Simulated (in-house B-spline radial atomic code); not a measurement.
Radial electron density of Og, [Rn] 5f14 6d10 7s2 7p6. Computed with a B-spline radial code for spherical atoms: scalar-relativistic (X2C) Hartree-Fock, spin-polarised, averaged over the determinants with the given up and down occupations, Fermi nucleus of rms radius 6.13519 fm.

One-electron X2C: radii and densities carry no picture-change correction, so inner-shell <1/r> comes out high (for 1s by about 2 % at Z = 33, 5 % at 54, 10 % at 75, 30 % at 118) and <r> low.

Columns: r (bohr), 4πr²n(r) (electrons per bohr), bar.

```
0.000169    40.16 #######
0.000214    51.05 #########
 0.00027     63.3 ###########
 0.00034    77.08 #############
0.000429    92.75 ################
0.000541    110.2 ###################
0.000682    129.2 ######################
0.000861    149.6 ##########################
 0.00109    170.9 ##############################
 0.00137    191.2 #################################
 0.00173      210 ####################################
 0.00218    224.7 #######################################
 0.00275    233.4 ########################################
 0.00346    233.9 ########################################
 0.00437    224.8 #######################################
 0.00551      207 ####################################
 0.00695    184.3 ################################
 0.00877    164.5 ############################
  0.0111      158 ###########################
  0.0139    172.1 ##############################
  0.0176    206.1 ####################################
  0.0222    242.1 ##########################################
   0.028    254.9 ############################################
  0.0353    232.7 ########################################
  0.0445    199.9 ###################################
  0.0562    200.9 ###################################
  0.0708    238.3 #########################################
  0.0893    250.3 ###########################################
   0.113    204.1 ###################################
   0.142    173.3 ##############################
   0.179    195.4 ##################################
   0.226    184.6 ################################
   0.285    117.1 ####################
    0.36    84.45 ###############
   0.454    88.47 ###############
   0.572    71.55 ############
   0.722    45.88 ########
    0.91    31.43 #####
    1.15    21.14 ####
    1.45    12.74 ##
    1.83    7.673 #
     2.3    4.781 #
    2.91    2.597 
    3.66     1.11 
    4.62   0.3294 
    5.83  0.06267 
    7.35 0.006879 
    9.27 0.0003728
```

On this grid the curve has 5 maxima, near 0.00346, 0.028, 0.0893, 0.179, 0.454 bohr.

The 7p up radial function P(r) = rR(r), positive near the nucleus:

| r (bohr) | P |
| --- | --- |
| 0.000214 | 0.0008314 |
| 0.00034 | 0.001464 |
| 0.000541 | 0.002537 |
| 0.000861 | 0.004404 |
| 0.00137 | 0.007709 |
| 0.00218 | 0.01357 |
| 0.00346 | 0.02372 |
| 0.00551 | 0.04059 |
| 0.00877 | 0.06522 |
| 0.0139 | 0.09169 |
| 0.0222 | 0.09702 |
| 0.0353 | 0.03827 |
| 0.0562 | -0.08491 |
| 0.0893 | -0.1092 |
| 0.142 | 0.1019 |
| 0.226 | 0.1046 |
| 0.36 | -0.2306 |
| 0.572 | 0.08076 |
| 0.91 | 0.3233 |
| 1.45 | -0.3473 |
| 2.3 | -0.7102 |
| 3.66 | -0.4175 |
| 5.83 | -0.1019 |
| 9.27 | -0.007881 |

Time and hardware: the calculation behind this took 0.88 s of wall time on one thread (processor not recorded).
